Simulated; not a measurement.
The numbers below are computed, except where a source is named.
Problem. Neutral rutherfordium is in [Rn] 5f14 6d(3/2: 2, 5/2: 0) 7s2. Code: a radial shooting solver on a logarithmic mesh with Libxc functionals. Model: Dirac Kohn-Sham, relativistic LDA (MacDonald-Vosko exchange, VWN5 correlation), spin-unpolarised, spherical densities, finite nucleus; Fermi nuclear charge, rms radius of each element as measured or else 0.836 A^(1/3) + 0.57 fm. Sub-shells are occupied by j as written (lower j first in brackets). One electron is removed from 5f5/2, 7s1/2, 6d3/2, 5f7/2 in turn, with full relaxation. Which removal costs least, and what does each cost?

Solution. 6d3/2 6.305 eV; 7s1/2 8.794 eV; 5f7/2 22.271 eV; 5f5/2 25.383 eV. The 6d3/2 electron leaves first.

Run times: 5 timed runs behind this needed 0.44 to 7.1 s of wall time each (median 0.45 s), on one thread (processor not recorded).
